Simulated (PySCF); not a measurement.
A survey of ¹⁷O NMR shifts

[PySCF 2.14.0 with density-fitted response routines: structure optimised with GFN2-xTB; NMR shieldings at PBE0/pcSseg-1/GIAO; averaged over atoms made equivalent by symmetry, fast rotation or ring inversion; single conformer; gas phase; non-relativistic Hamiltonian]

Shieldings were converted by a linear fit to measured shifts: ¹⁷O (scatter 10.7 ppm rms, 12.2 ppm with the 3 outliers that the fit left out vs liquid water, solution or neat liquid). Occasional misses reach two or three times the rms, and more in compound classes unlike the fitted ones.

Question: Give the ¹⁷O shifts of `C=COC(=O)COC(F)F`, `CC[Si](F)(C=O)C=O`, `C#C[Si@@H]1C=C(COC)[SiH2]O1`, `CC(=O)[Si@@H]1C=C[C@@H](C=O)[SiH2]1`, `FC1=CO[SiH2]OCC1`.

Answer: 
```tsv
compound	environment	δ (ppm)
[CH2:1]=[CH:2][O:3][C:4](=[O:5])[CH2:6][O:7][CH:8]([F:9])[F:10]	O5: ester carbonyl oxygen	353.6
[CH2:1]=[CH:2][O:3][C:4](=[O:5])[CH2:6][O:7][CH:8]([F:9])[F:10]	O3: ester alkoxy oxygen	188.3
[CH2:1]=[CH:2][O:3][C:4](=[O:5])[CH2:6][O:7][CH:8]([F:9])[F:10]	O7: ether oxygen	52.8
CC[Si](F)(C=O)C=O	carbonyl oxygen (×2)	845.7
[CH:1]#[C:2][Si@@H:3]1[CH:4]=[C:5]([CH2:6][O:7][CH3:8])[SiH2:9][O:10]1	O10: oxygen bonded to 2 Si, in a 5-membered ring	-7.4
[CH:1]#[C:2][Si@@H:3]1[CH:4]=[C:5]([CH2:6][O:7][CH3:8])[SiH2:9][O:10]1	O7: ether oxygen	-18.7
[CH3:1][C:2](=[O:3])[Si@@H:4]1[CH:5]=[CH:6][C@@H:7]([CH:8]=[O:9])[SiH2:10]1	O3: carbonyl oxygen	747.4
[CH3:1][C:2](=[O:3])[Si@@H:4]1[CH:5]=[CH:6][C@@H:7]([CH:8]=[O:9])[SiH2:10]1	O9: aldehyde oxygen	529.1
[F:1][C:2]1=[CH:3][O:4][SiH2:5][O:6][CH2:7][CH2:8]1	O4: oxygen bonded to C, Si, in a 7-membered ring	37.8
[F:1][C:2]1=[CH:3][O:4][SiH2:5][O:6][CH2:7][CH2:8]1	O6: oxygen bonded to C, Si, in a 7-membered ring	20.3
```

Timing: 5 timed runs behind this (PBE0/pcSseg-1 NMR shielding; inputs of 15 to 20 atoms) needed 31 to 92 s of wall time each (median 65 s), on one thread of Arm Neoverse N1 or Arm Neoverse V2. The hosts were shared with other jobs, which can slow a run.
